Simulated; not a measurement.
Reactions of CH$_{6}$BNOSi (`B[SiH2]C(=N)O`).

Program: an electronic-structure code. Geometries: PBE0-D4/def2-TZVP. ΔE: electronic, gas phase. CCSD(T)/CBS adds triple-zeta CCSD(T) − MP2 to the extrapolated MP2 energy (def2 sets, frozen cores). This one scheme is used for every species. Functionals use def2-TZVPP. B3LYP here is the variant with VWN-RPA as its local correlation; programs differ in this. One conformer a species, not always the lowest.

```tsv
reaction	B3LYP-D4 (kJ/mol)	r2SCAN-D4 (kJ/mol)	CCSD(T)/CBS(def2) (kJ/mol)
`B[SiH2]C(=N)O` + `CCO` → `B[SiH2]OCC` + `N=CO`	-112	-111	-110
`B[SiH2]C(=N)O` + `C=C=O` → `BC=C=O` + `N=C(O)[SiH3]`	-125	-129	-124
`B[SiH2]C(=N)O` + H₂O → `B[SiH2]O` + `N=CO`	-107	-108	-103
`B[SiH2]C(=N)O` + `C=C(O)[SiH3]` → `BOC(=C)[SiH3]` + `N=C(O)[SiH3]`	-182	-177	-180
```

Largest T1 diagnostic: 0.017, for `BC=C=O`.

Wall-clock times of runs on species here: PBE0-D4/def2-TZVP vibrational analysis (9 runs), 0.8 s to 3.8 min each. They ran on 2 to 4 threads of Arm Neoverse V2 or Intel Xeon 6975P-C (where recorded). Some shared hosts; development build.
